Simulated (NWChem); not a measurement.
|  | SMILES | formula | geometry optimised at |
|---|---|---|---|
| A | C1[SiH2]CC1=O | C3H6OSi | B3LYP/6-31G* (spherical d) |
| B | OB1CN=CO1 | C2H4BNO2 | PBE0/def2-SVP |
| C | NC[SiH](F)F | CH5F2NSi | PBE0/def2-SVP |
| D | O(C)BN=C=O | C2H4BNO2 | PBE0/def2-SVP |

**Question.** Rank by dipole moment, lowest first, as NWChem gives it at r2SCAN/def2-SVP. Flexible species stand in one conformer each, which need not be the lowest.

**Answer.** C (1.59 D), B (2.10 D), A (2.75 D), D (3.20 D)
